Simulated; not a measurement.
The numbers below are computed, except where a source is named.
Correlation energies from several functionals, in hartree. Species: Ra+ [Rn] 7s1; Mg+ [Ne] 3s1. Level of theory: non-relativistic Kohn-Sham, r2SCAN, spin-polarised, spherical densities, point nucleus; meta-GGA in the generalised Kohn-Sham scheme (a radial shooting solver on a logarithmic mesh with Libxc functionals). Every spin shell is full or empty, so the densities are truly spherical. Functionals are evaluated on that one density, not self-consistently.

functional      Ra+       Mg+
PW92        -9.1466  -0.84204
VWN5        -9.1828  -0.84633
Wigner      -4.6785  -0.53671
Chachiyo    -9.0502  -0.82629
PBEsol      -6.0450  -0.45222
LYP         -4.7310  -0.42803
OP (B88)    -4.6414  -0.41794
TPSS        -5.4021  -0.38431
revTPSS     -5.4468  -0.39466
SCAN        -5.4345  -0.37908
r2SCAN      -5.4548  -0.38207
B95         -6.7353  -0.44221
Tao-Mo      -5.2878  -0.34501

Time and hardware: of two timed runs behind this, the shorter needed 0.11 s of wall time and the longer 0.29 s, on one thread (processor not recorded).
